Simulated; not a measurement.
Program: an electronic-structure code. Geometries: PBE0-D4/def2-TZVP. ΔE: electronic, gas phase. CCSD(T)/CBS is the MP2 limit (def2-TZVPP, def2-QZVPP) plus CCSD(T) − MP2 in def2-TZVPP, frozen cores. Functionals use def2-TZVPP. B3LYP here is the variant with VWN-RPA as its local correlation; programs differ in this. One conformer a species, not always the lowest.

Reaction (redistribution): `B[Si](F)(F)F` + `C[SiH](F)CS` → `F[Si](F)(F)S` + `BC[SiH](C)F`

```json
{"level": "r2SCAN-D4", "ΔE (eV)": "-1.73"}
{"level": "B3LYP-D4", "ΔE (eV)": "-1.60"}
{"level": "ωB97X-V", "ΔE (eV)": "-1.59"}
{"level": "ωB97M-V", "ΔE (eV)": "-1.68"}
{"level": "PBE", "ΔE (eV)": "-1.61"}
{"level": "r2SCAN", "ΔE (eV)": "-1.73"}
{"level": "CCSD/def2-TZVPP", "ΔE (eV)": "-1.61"}
{"level": "HF/def2-QZVPP", "ΔE (eV)": "-1.59"}
```

Task: What does CCSD(T)/CBS give? (Estimate.)

Result: Computed: -1.63 eV. The listed levels differ from it by -0.10, 0.03, 0.04, -0.05, 0.02, -0.10, 0.02, 0.04 eV.

Largest T1 diagnostic among the species: 0.012.

In def2-TZVPP, CCSD(T) changes the Hartree–Fock value by −0.04 eV (the triples alone add −0.01 eV) and MP2 changes it by −0.13 eV.

CCSD(T)/CBS has its own doubt, a few kJ/mol and more with outer-core shells, so smaller differences from it don't rank the levels.

Wall times of runs on species here (6 to 13 atoms): PBE0-D4/def2-TZVPP single point (4 runs), 2.4 to 4.2 s each; CCSD(T)/def2-TZVPP single point (4 runs), 70 s to 4.2 min each. They ran on 2 to 4 threads of Arm Neoverse V1 (where recorded). Some hosts were shared with other jobs. The program was a development build.
